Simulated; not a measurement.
Values are calculated unless marked as measured or tabulated.
All-electron atom: the einsteinium ion Es60+ in [Kr] 4d3. Code: a radial shooting solver on a logarithmic mesh with Libxc functionals. Model: non-relativistic Kohn-Sham, TPSS, spin-polarised, spherical densities, point nucleus; open shells are filled with parallel spins first (spin-orbit coupling, left out, can overturn this in heavy ions); meta-GGA in the generalised Kohn-Sham scheme; relativity is left out, which matters for an element this heavy.

Unscreened Slater integrals over Kohn-Sham orbitals (eV). They are taken over the spin-up orbitals.

integral,value
"F0(4d,4d)",86.961
"F2(4d,4d)",44.361
"F4(4d,4d)",30.332
"F0(4d,4p)",84.616
"F2(4d,4p)",43.088
"G1(4d,4p)",51.330
"G3(4d,4p)",33.500
"F0(4d,4s)",83.760
"G2(4d,4s)",38.698
"F0(4d,3d)",110.53
"F2(4d,3d)",34.102
"F4(4d,3d)",17.369
"G0(4d,3d)",10.476
"G2(4d,3d)",13.706
"G4(4d,3d)",10.940
"F0(4p,4p)",82.813
"F2(4p,4p)",43.124
"F0(4p,4s)",82.033
"G1(4p,4s)",54.822
"F0(4p,3d)",105.13
"F2(4p,3d)",30.222
"G1(4p,3d)",9.6927
"G3(4p,3d)",9.8303
"F0(4s,4s)",81.345
"F0(4s,3d)",103.04
"G2(4s,3d)",9.0845
"F0(3d,3d)",194.64
"F2(3d,3d)",100.73
"F4(3d,3d)",65.184

Derived for the open shells (J is the average intra-shell exchange parameter used in DFT+U). 4d: Racah B = F2/49 - 5 F4/441 = 0.5614 eV, C = 35 F4/441 = 2.407 eV, C/B = 4.29, F4/F2 = 0.684, J = (F2 + F4)/14 = 5.335 eV.

The run behind this took 0.14 s on one thread (processor not recorded).
